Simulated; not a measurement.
`C[Si](F)(F)F` and `F[Si](F)(F)[SiH](Cl)Cl` differ in one atom or group.

PBE0-D4/def2-TZVP geometries, multiplicity 1. Each molecule was computed in one conformer, which needn't be the lowest.

| property | `C[Si](F)(F)F` |
| --- | --- |
| zero-point energy (PBE0-D4/def2-TZVP) / kJ/mol | 121.6 |
| LUMO energy (ωB97M-V/def2-TZVPP) / eV | 2.36 |
| LUMO energy (B3LYP/def2-TZVPP) / eV | 0.51 |
| HOMO energy (PBE0/def2-TZVPP) / eV | -10.43 |
| HOMO energy (PBE/def2-TZVPP) / eV | -8.87 |
| size of the dipole moment (ωB97M-V/def2-TZVPP) / D | 2.35 |

Task: Give the same properties after the change, and the shifts. (Best estimate.)

Result: The calculation gave: 
| property | `F[Si](F)(F)[SiH](Cl)Cl` | shift |
| --- | --- | --- |
| zero-point energy (PBE0-D4/def2-TZVP) / kJ/mol | 59.4 | -62.2 |
| LUMO energy (ωB97M-V/def2-TZVPP) / eV | 0.81 | -1.55 |
| LUMO energy (B3LYP/def2-TZVPP) / eV | -1.24 | -1.75 |
| HOMO energy (PBE0/def2-TZVPP) / eV | -8.98 | 1.45 |
| HOMO energy (PBE/def2-TZVPP) / eV | -7.65 | 1.22 |
| size of the dipole moment (ωB97M-V/def2-TZVPP) / D | 1.36 | -0.99 |

With PBE0 the HOMO rises by 1.45 eV and the LUMO falls by 1.97 eV, so the gap narrows by about 3.42 eV. PBE moves the HOMO by 1.22 eV and ωB97M-V by 1.67 eV. Dipoles are sizes alone; their direction can turn.

B3LYP here is the variant with VWN-RPA as its local correlation; programs differ in this.

Positive LUMOs are unbound, so they and the gaps depend on the basis.

Wall-clock times of runs on species here (8 atoms): PBE0-D4/def2-TZVPP single point (2 runs), 1.9 to 6.5 s each on 2 threads, plus one NVIDIA H100 GPU for one of the runs; PBE0-D4/def2-TZVP vibrational analysis (2 runs), 71 to 85 s each on 2 threads, plus one NVIDIA H100 GPU for one of the runs. The processor was AMD EPYC 7R13 (where recorded). Some hosts and some GPUs were shared, and the program was a development build.
